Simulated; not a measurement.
System: potassium atom, K, charge 0, multiplicity 2.

Quantity: electron affinity (to the singlet state of charge -1; a negative value means that the extra electron is unbound and the number depends on the basis; each state is the SCF solution reached for its spin; for the singlet the Hartree-Fock reference is unstable and T1 is 0.022), in eV. Correlated levels leave the core frozen; radicals and triplets are spin-unrestricted; no spin-orbit term is included. Frozen are the shells of the preceding noble gas and the d and f shells that filled before the atom's block. The outer core of K, Ca and their heavier congeners is not correlated, a term that matters for these elements. Non-relativistic. Anions need diffuse functions: plain sets have none, and the def2-D sets add few, on some elements no p functions. CBS marks a two-point X^-3 extrapolation of the correlation energy; Hartree-Fock from the larger set. [CCSD(T)-MP2]/basis is that difference in the basis named.

| level | program | electron affinity (eV) |
|---|---|---|
| HF/def2-SVPD | unnamed code | -0.12 |
| HF/def2-TZVPPD | unnamed code | -0.18 |
| HF/def2-QZVPPD | unnamed code | [?] |
| SVWN5/def2-TZVPD | unnamed code | 0.52 |
| PBE/def2-TZVPD | unnamed code | 0.47 |
| r2SCAN/def2-TZVPD | unnamed code | 0.36 |
| PBE0/def2-TZVPD | unnamed code | 0.44 |
| BHLYP/def2-TZVPD | unnamed code | [?] |
| wB97M-V/def2-TZVPD | unnamed code | 0.38 |
| wB97X-V/def2-TZVPD | unnamed code | 0.35 |
| MP2/def2-QZVPPD | unnamed code | 0.21 |
| RI-MP2/def2-TZVPPD | unnamed code | [?] |
| RI-MP2/def2-QZVPPD | unnamed code | 0.21 |
| RI-MP2/CBS(def2-TZVPPD,def2-QZVPPD) | unnamed code | [?] |
| SCS-MP2/def2-SVPD | unnamed code | 0.27 |
| CCSD/def2-SVPD | unnamed code | [?] |
| CCSD/def2-TZVPPD | unnamed code | 0.44 |
| CCSD(T)/def2-TZVPPD | unnamed code | 0.44 |
| CCSD(T)/def2-QZVPPD | unnamed code | 0.44 |
| RI-MP2/CBS(def2-TZVPPD,def2-QZVPPD)+[CCSD(T)-MP2]/def2-TZVPPD | unnamed code | 0.47 |

Q: Complete the blanks.

A: 
- HF/def2-QZVPPD, electron affinity (eV): -0.19
- BHLYP/def2-TZVPD, electron affinity (eV): 0.33
- RI-MP2/def2-TZVPPD, electron affinity (eV): 0.20
- RI-MP2/CBS(def2-TZVPPD,def2-QZVPPD), electron affinity (eV): 0.22
- CCSD/def2-SVPD, electron affinity (eV): 0.48

The program is a code for electronic structure.
